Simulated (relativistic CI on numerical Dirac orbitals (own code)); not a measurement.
## Electric-dipole lines of Rf63+

Method of calculation: Dirac-Coulomb-Breit CI, KLI orbitals optimised for each configuration, QED by a radiative potential, unscaled Slater integrals (own radial code, finite nucleus).

Configuration list (outside the closed core [Ar] 3d10): 4s2 4p6 4d5, 4s2 4p6 4d4 4f, 4s2 4p5 4d6, 4s2 4p5 4d5 4f, 4s 4p6 4d6, 4s 4p6 4d5 4f, 4s2 4p6 4d3 4f 5s, 4s2 4p6 4d4 5s, 4s2 4p6 4d4 5p, 4s2 4p6 4d4 5d, 4s2 4p5 4d5 5s, 4s2 4p6 4d4 5f, 4s2 4p6 4d3 5s 5p, 4p6 4d6 4f, 4s2 4p6 4d4 5g, 4s 4p6 4d4 4f 5s, 4s2 4p6 4d4 6s, 4p6 4d7, 4p5 4d8, 4p5 4d7 4f, 4s2 4p6 4d3 5s2, 4s2 4p6 4d2 4f 5s2, 4s2 4p5 4d3 4f 5s2, 4s 4p6 4d3 4f 5s2. Double excitations out of closed p, d and f shells are left out; levels of such configurations are missing from the list, as are those of other unlisted configurations, and high levels can miss mixing partners. These lack a partner that the ground configuration has and come out too high: 4s2 4p5 4d5 5s.

```
λ vac (Å)                     Lower                          Upper   A (s⁻¹)        gf  Branching (%)
   24.962    4s2 4p6 4d5 2D_5/2 [1]    4s2 4p6 4d4 4f 2D°_5/2 [90]  1.07e+13  6.02e+00           99.9
   25.048    4s2 4p6 4d5 2D_5/2 [1]    4s2 4p6 4d4 4f 2P°_3/2 [89]  9.11e+12  3.43e+00           99.8
   25.131    4s2 4p6 4d5 4G_7/2 [3]   4s2 4p6 4d4 4f 4P°_5/2 [239]  7.68e+12  4.36e+00           81.3
   25.160   4s2 4p6 4d5 2H_11/2 [4]  4s2 4p6 4d4 4f 2H°_11/2 [242]  3.85e+12  4.38e+00           56.6
   25.195    4s2 4p6 4d5 6S_5/2 [2]   4s2 4p6 4d4 4f 6P°_5/2 [218]  7.54e+12  4.31e+00           84.0
   25.236   4s2 4p6 4d5 2H_11/2 [4]  4s2 4p6 4d4 4f 4H°_11/2 [235]  2.08e+12  2.39e+00           71.9
   25.309    4s2 4p6 4d5 2D_5/2 [1]    4s2 4p6 4d4 4f 2F°_7/2 [85]  6.10e+12  4.69e+00           99.2
   25.319    4s2 4p6 4d5 6S_5/2 [2]   4s2 4p6 4d4 4f 6P°_7/2 [213]  2.31e+12  1.78e+00           39.1
   25.345    4s2 4p6 4d5 2F_7/2 [8]   4s2 4p6 4d4 4f 2G°_9/2 [259]  4.15e+12  4.00e+00           61.6
   25.356    4s2 4p6 4d5 2G_9/2 [6]  4s2 4p6 4d4 4f 2H°_11/2 [242]  2.86e+12  3.30e+00           42.0
   25.372   4s2 4p6 4d5 2D_3/2 [10]   4s2 4p6 4d4 4f 2F°_5/2 [283]  6.51e+12  3.77e+00           88.9
   25.374    4s2 4p6 4d5 2G_9/2 [6]   4s2 4p6 4d4 4f 2H°_9/2 [240]  2.94e+12  2.84e+00           58.0
   25.384    4s2 4p6 4d5 2D_5/2 [1]    4s2 4p6 4d4 4f 2F°_7/2 [82]  2.02e+12  1.56e+00           92.4
   25.561   4s2 4p6 4d5 2H_11/2 [4]  4s2 4p6 4d4 4f 2I°_13/2 [222]  6.93e+12  9.50e+00           99.6
   25.604   4s2 4p6 4d5 2H_11/2 [4]  4s2 4p6 4d4 4f 4G°_11/2 [220]  2.03e+12  2.39e+00           46.6
   25.613  4s2 4p6 4d5 4G_11/2 [13]  4s2 4p6 4d4 4f 4H°_13/2 [389]  4.23e+12  5.83e+00           58.3
   25.621    4s2 4p6 4d5 4G_7/2 [3]   4s2 4p6 4d4 4f 2G°_9/2 [217]  4.41e+12  4.34e+00           65.4
   25.672   4s2 4p6 4d5 2H_11/2 [4]   4s2 4p6 4d4 4f 2G°_9/2 [217]  2.20e+12  2.18e+00           32.7
   25.806    4s2 4p6 4d5 2G_9/2 [6]  4s2 4p6 4d4 4f 4G°_11/2 [220]  2.31e+12  2.77e+00           53.1
   25.832  4s2 4p6 4d5 2I_13/2 [15]  4s2 4p6 4d4 4f 2K°_15/2 [388]  6.34e+12  1.01e+01          100.0
```

Terms are leading LS components. Brackets give the number of a level in order of energy, since labels repeat. The list gives strong lines, with weight on those to low levels, without lines whose two gauges differ by over a factor of 2.5, among the lowest 400 of 10805 levels, so that lines to higher ones, which can be the strongest, are missing. Levels whose partners in the same complex of configurations lie outside the list can be far off, and so can their lines. Rates are taken at the computed energies, electric ones in the length gauge.

At this charge energies of transitions that change n are usually good to better than 1 %, and those within a shell (Δn = 0) to a few per cent.

LS names give the leading component of a level, which can be under half, so a name can repeat, a term be missing and a line seem to break the LS rules.

The calculation behind this needed 12 s on one thread of Intel Xeon 6975P-C (Granite Rapids). The host was shared, so the time is rough.
